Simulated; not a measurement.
Values are calculated unless marked as measured or tabulated.
Species: C4+. Configuration: [He] (the NIST ground configuration).

Code: a radial shooting solver on a logarithmic mesh with Libxc functionals. Model: non-relativistic Kohn-Sham, SOGGA, spin-polarised, spherical densities, point nucleus.

Energy parts (hartree):
| part | energy |
|---|---|
| total | -32.18484 |
| kinetic | 32.13885 |
| electron-nucleus | -68.00550 |
| Hartree | 7.01406 |
| exchange-correlation | -3.33225 |

Orbitals (lengths in bohr, moments of r in powers of bohr):
[
 {"orbital": "1s", "occ.": "2", "eigenvalue (hartree)": "-13.07496", "<1/r>": "5.667", "<r>": "0.2687", "<r^2>": "0.09746", "<r^4>": "0.02470"}
]

The highest occupied level is 1s at -355.79 eV. The electron density at the nucleus is 122.7 e/bohr^3. The density falls to 0.001 e/bohr^3 at r = 1.06 bohr. For comparison, the ionisation energy in NIST's Atomic Spectra Database is 392.09 eV (theoretical). In exact Kohn-Sham theory the highest level is minus the ionisation energy, but local and semilocal functionals leave it too shallow, through self-interaction and a potential that decays too fast; potentials with the right tail come closer. Summed over all electrons, <r^2> = 0.1949 bohr^2, which gives a Langevin (diamagnetic) susceptibility term of -0.154 x 10^-6 cm^3/mol. Virial ratio -V/T = 2.00143.

Cost: the run behind this took 0.07 s of wall time on one thread (processor not recorded).
